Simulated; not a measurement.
Neutral protactinium, 91 electrons, occupied as [Rn] 5f2 6d1 7s2. Calculated with a radial shooting solver on a logarithmic mesh with Libxc functionals: scalar-relativistic Kohn-Sham, PBEsol, spin-unpolarised, spherical densities, finite nucleus; Fermi nuclear charge, rms radius 5.6995 fm.

Unscreened Slater integrals over Kohn-Sham orbitals (cm^-1). Empty in this configuration: 7p.

integral    value
F0(5f,5f)  126410
F2(5f,5f)   60571
F4(5f,5f)   38767
F6(5f,5f)   28180
F0(5f,6d)   75031
F2(5f,6d)   25391
F4(5f,6d)   13920
G1(5f,6d)   18830
G3(5f,6d)   12847
G5(5f,6d)  9344.2
F0(5f,7s)   60044
G3(5f,7s)  5057.9
F0(5f,6p)  112790
F2(5f,6p)   52742
G2(5f,6p)   39795
G4(5f,6p)   28434
F0(5f,7p)   42288
F2(5f,7p)  7149.0
G2(5f,7p)  2047.6
G4(5f,7p)  1748.1
F0(6d,6d)   60144
F2(6d,6d)   30486
F4(6d,6d)   19823
F0(6d,7s)   52384
G2(6d,7s)   21158
F0(6d,6p)   73747
F2(6d,6p)   31796
G1(6d,6p)   32436
G3(6d,6p)   20180
F0(6d,7p)   39378
F2(6d,7p)   14949
G1(6d,7p)   11294
G3(6d,7p)  7786.4
F0(7s,7s)   48068
F0(7s,6p)   59268
G1(7s,6p)  5529.3
F0(7s,7p)   37854
G1(7s,7p)   19996
F0(6p,6p)  106040
F2(6p,6p)   57853
F0(6p,7p)   41935
F2(6p,7p)  8343.6
G0(6p,7p)  1329.8
G2(6p,7p)  1811.5
F0(7p,7p)   32663
F2(7p,7p)   17480

Derived for the open shells (J is the average intra-shell exchange parameter used in DFT+U). 5f: F4/F2 = 0.640, F6/F2 = 0.465, J = (286 F2 + 195 F4 + 250 F6)/6435 = 4962 cm^-1. 6d: Racah B = F2/49 - 5 F4/441 = 397.4 cm^-1, C = 35 F4/441 = 1573 cm^-1, C/B = 3.96, F4/F2 = 0.650, J = (F2 + F4)/14 = 3593 cm^-1.

Cost: the run behind this needed 0.26 s of wall time on one thread (processor not recorded).
